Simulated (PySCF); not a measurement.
Si(Br)2(Me)(NH2) (CH5Br2NSi), SMILES C[Si](N)(Br)Br. Atoms are numbered in the order given.

```xyz
10

C      1.4270    -1.7999     0.0000
Si    -0.0664    -0.6999     0.0000
N     -1.5773    -1.5104     0.0000
Br     0.0361     0.5747     1.8347
Br     0.0361     0.5747    -1.8347
H      1.4141    -2.4413    -0.8945
H      1.4141    -2.4413     0.8945
H      2.3519    -1.2056     0.0000
H     -2.1475    -1.4838    -0.8381
H     -2.1475    -1.4838     0.8381
```

Coordinates come from a PBE0-D3(BJ)/def2-SVP optimisation. A frequency run showed that this geometry is not a minimum. The structure was generated by enumeration, and PubChem lists no compound with its InChIKey, so it may never have been made. One conformer was computed; it need not be the lowest.

Method: PBE0/def2-TZVP in PySCF.

ESP charges are fitted to the potential on shells at 1.4 to 2.0 van der Waals radii. Atomic charges (e):

```json
[
 {"atom": "C1", "ESP fit": "-0.54", "meta-Löwdin": "-0.62", "Löwdin": "[?]"},
 {"atom": "Si2", "ESP fit": "0.33", "meta-Löwdin": "1.00", "Löwdin": "-0.42"},
 {"atom": "N3", "ESP fit": "-0.78", "meta-Löwdin": "-0.74", "Löwdin": "-0.24"},
 {"atom": "Br4", "ESP fit": "-0.13", "meta-Löwdin": "-0.29", "Löwdin": "0.18"},
 {"atom": "Br5", "ESP fit": "-0.13", "meta-Löwdin": "-0.29", "Löwdin": "0.18"},
 {"atom": "H6", "ESP fit": "0.19", "meta-Löwdin": "0.14", "Löwdin": "[?]"},
 {"atom": "H7", "ESP fit": "0.19", "meta-Löwdin": "0.14", "Löwdin": "[?]"},
 {"atom": "H8", "ESP fit": "0.16", "meta-Löwdin": "0.15", "Löwdin": "[?]"},
 {"atom": "H9", "ESP fit": "0.35", "meta-Löwdin": "0.25", "Löwdin": "[?]"},
 {"atom": "H10", "ESP fit": "0.35", "meta-Löwdin": "0.25", "Löwdin": "[?]"}
]
```

### Question
What belongs in the gaps? (Estimate from the structure and the level; the computed values follow.)

### Answer

- C1, Löwdin: -0.44
- H6, Löwdin: 0.14
- H7, Löwdin: 0.14
- H8, Löwdin: 0.14
- H9, Löwdin: 0.17
- H10, Löwdin: 0.17

Computed Mayer and Wiberg (Löwdin basis) orders of the bonds:
| bond | Mayer | Wiberg |
|---|---|---|
| C1–Si2 | 1.02 | 1.22 |
| Si2–N3 | 1.26 | 1.54 |
| Si2–Br4 | 1.11 | 1.69 |
| Si2–Br5 | 1.11 | 1.69 |
| C1–H6 | 0.93 | 0.89 |
| C1–H7 | 0.93 | 0.89 |
| C1–H8 | 0.94 | 0.89 |
| N3–H9 | 0.91 | 0.94 |
| N3–H10 | 0.91 | 0.94 |
